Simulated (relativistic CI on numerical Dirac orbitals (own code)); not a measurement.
## Radial parameters of Db70+

Calculated at this level of theory: Dirac-Coulomb-Breit CI, KLI orbitals optimised for each configuration, model QED (radiative potential, 1s self-energy scaled to tabulated hydrogen-like ionisation energies), unscaled Slater integrals (own radial code, finite nucleus).

Slater integrals F^k, G^k are unscaled and averaged over j, outside the closed core [Ar] 3d10; ζ comes from projecting the Hamiltonian with its Breit term on Σ l·s of the shell.

- 4s2.4p5: ζ(4p) = 3.4426e+06 cm⁻¹; <r>(4p) = 0.2495, <r^2>(4p) = 0.07101 (bohr units).
- 4s2.4p4.4d: F^2(4p,4p) = 397510, ζ(4p) = 3.4455e+06, F^2(4p,4d) = 393760, G^1(4p,4d) = 479780, G^3(4p,4d) = 308210, ζ(4d) = 389500 cm⁻¹; <r>(4p) = 0.2495, <r^2>(4p) = 0.07101, <r>(4d) = 0.2497, <r^2>(4d) = 0.07152 (bohr units).
- 4s2.4p4.4f: F^2(4p,4p) = 397360, ζ(4p) = 3.4395e+06, F^2(4p,4f) = 406050, G^2(4p,4f) = 299160, G^4(4p,4f) = 225120, ζ(4f) = 86854 cm⁻¹; <r>(4p) = 0.2496, <r^2>(4p) = 0.07108, <r>(4f) = 0.2267, <r^2>(4f) = 0.05774 (bohr units).

Averages of the first 10 configurations, taken without configuration mixing, which lowers the lowest level and can move excited configurations by several eV; other configurations of the list can lie among them:

```
Configuration  Parity  States  Average energy above the lowest level (eV)
      4s2.4p5     odd       6                                       214.7
   4s2.4p4.4d    even     150                                       778.7
       4s.4p6    even       2                                       858.5
   4s2.4p4.4f     odd     210                                      1161.7
    4s.4p5.4d     odd     120                                      1414.9
    4s.4p5.4f    even     168                                      1798.0
4s2.4p3.4d.4f    even    2800                                      1727.2
   4s.4p4.4d2    even    1350                                      1976.6
       4p6.4d    even      10                                      2069.0
       4p6.4f     odd      14                                      2452.2
```

Timing: the calculation behind this took 2.5 s of wall time on one thread of Arm Neoverse N1. The host was shared, so the time is rough.
